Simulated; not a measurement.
Values are calculated unless marked as measured or tabulated.
Q: Mt I, 109 electrons, occupied as [Rn] 5f14 6d7 7s2 (a chosen configuration; the ground configuration is not known). Code: a radial shooting solver on a logarithmic mesh with Libxc functionals. Model: Dirac Kohn-Sham, LDA (Slater exchange, Perdew-Zunger correlation), spin-unpolarised, spherical densities, point nucleus; open shells fill j = l - 1/2 first. Some entries of the table are withheld. Estimate them.

| orbital | occ. | eigenvalue (hartree) | <r> (bohr) | <r^2> (bohr^2) |
|---|---|---|---|---|
| 1s1/2 | 2 | -6570.954 | 0.01027 | (1) |
| 2s1/2 | 2 | -1317.472 | 0.04223 | 0.002193 |
| 2p1/2 | 2 | (2) | 0.03316 | 0.001440 |
| 2p3/2 | 4 | (3) | 0.04606 | 0.002592 |
| 3s1/2 | 2 | -349.7846 | 0.1117 | 0.01446 |
| 3p1/2 | 2 | -331.0387 | 0.1038 | 0.01275 |
| 3p3/2 | 4 | -248.6436 | 0.1268 | 0.01875 |
| 3d3/2 | 4 | -221.8244 | 0.1082 | 0.01376 |
| 3d5/2 | 6 | -207.3277 | 0.1145 | 0.01528 |
| 4s1/2 | 2 | -98.06606 | 0.2400 | 0.06528 |
| 4p1/2 | 2 | -89.31578 | 0.2363 | 0.06383 |
| 4p3/2 | 4 | -66.09730 | 0.2788 | 0.08838 |
| 4d3/2 | 4 | -53.17935 | 0.2705 | 0.08431 |
| 4d5/2 | 6 | -49.34196 | 0.2820 | 0.09136 |
| 4f5/2 | 6 | -32.34213 | 0.2616 | 0.07911 |
| 4f7/2 | 8 | -31.22623 | 0.2670 | 0.08224 |
| 5s1/2 | 2 | -24.56454 | 0.4775 | 0.2553 |
| 5p1/2 | 2 | -20.78573 | 0.4877 | 0.2676 |
| 5p3/2 | 4 | -14.26355 | 0.5732 | 0.3690 |
| 5d3/2 | 4 | -8.96573 | (4) | 0.4234 |
| 5d5/2 | 6 | -8.03463 | (5) | 0.4608 |
| 6s1/2 | 2 | -4.11563 | 0.9988 | 1.113 |
| 6p1/2 | 2 | -2.83839 | 1.080 | 1.308 |
| 5f5/2 | 6 | (6) | 0.7687 | 0.6929 |
| 5f7/2 | 8 | (7) | 0.7885 | 0.7299 |
| 6p3/2 | 4 | -1.59879 | 1.331 | 1.990 |
| 7s1/2 | 2 | -0.30599 | (8) | 8.219 |
| 6d3/2 | 4 | -0.26621 | 1.899 | 4.257 |
| 6d5/2 | 3 | -0.18574 | 2.090 | 5.215 |
| 7p1/2 | 0 | -0.09692 | 3.604 | 15.16 |
| 7p3/2 | 0 | -0.03078 | 5.147 | 31.58 |

A: 
(1) 1s1/2 <r^2> (bohr^2): 0.0001533
(2) 2p1/2 eigenvalue (hartree): -1275.312
(3) 2p3/2 eigenvalue (hartree): -932.5454
(4) 5d3/2 <r> (bohr): 0.6109
(5) 5d5/2 <r> (bohr): 0.6375
(6) 5f5/2 eigenvalue (hartree): -1.89089
(7) 5f7/2 eigenvalue (hartree): -1.71014
(8) 7s1/2 <r> (bohr): 2.690

The calculation behind this took 0.28 s of wall time on one thread (processor not recorded).
